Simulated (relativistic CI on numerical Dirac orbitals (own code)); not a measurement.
Radial parameters of Pa⁴²⁺

Method of calculation: Dirac-Coulomb-Breit CI, orbitals from a KLI potential per configuration, model QED, unscaled Slater integrals (own radial code, finite nucleus).

Slater integrals F^k, G^k are unscaled and averaged over j, outside the closed core [Ar] 3d10; ζ comes from projecting the Hamiltonian with its Breit term on Σ l·s of the shell.

- 4s2.4p6.4d10.4f3: F^2(4f,4f) = 344150, F^4(4f,4f) = 225520, F^6(4f,4f) = 165320, ζ(4f) = 31302 cm⁻¹; <r>(4f) = 0.3085, <r^2>(4f) = 0.1082 (bohr units).
- 4s2.4p6.4d9.4f4: ζ(4d) = 156260, F^2(4f,4f) = 343620, F^4(4f,4f) = 225150, F^6(4f,4f) = 165040, F^2(4d,4f) = 304690, F^4(4d,4f) = 197890, G^1(4d,4f) = 309920, G^3(4d,4f) = 214470, G^5(4d,4f) = 157800, ζ(4f) = 31075 cm⁻¹; <r>(4d) = 0.3306, <r^2>(4d) = 0.1252, <r>(4f) = 0.3089, <r^2>(4f) = 0.1085 (bohr units).
- 4s2.4p6.4d10.4f2.5s: F^2(4f,4f) = 346650, F^4(4f,4f) = 227250, F^6(4f,4f) = 166620, ζ(4f) = 31830, G^3(4f,5s) = 44232 cm⁻¹; <r>(4f) = 0.3066, <r^2>(4f) = 0.1068, <r>(5s) = 0.5542, <r^2>(5s) = 0.343 (bohr units).

Averages of the first 10 configurations, taken without configuration mixing, which lowers the lowest level and can move excited configurations by several eV; other configurations of the list can lie among them:

```tsv
Configuration	Parity	States	Average energy above the lowest level (eV)
4s2.4p6.4d10.4f3	odd	364	32.3
4s2.4p6.4d9.4f4	even	10010	361.5
4s2.4p6.4d10.4f2.5s	even	182	402.9
4s2.4p5.4d10.4f4	odd	6006	732.6
4s2.4p6.4d10.4f2.5p	odd	546	538.7
4s2.4p6.4d10.4f.5s2	odd	14	789.1
4s.4p6.4d10.4f4	even	2002	1061.3
4s2.4p6.4d10.4f.5s.5p	even	168	920.9
4s2.4p6.4d10.4f2.5d	even	910	694.0
4s2.4p6.4d9.4f3.5s	odd	7280	728.5
```

Run time: the run behind this needed 1.4 s on one thread (processor not recorded).
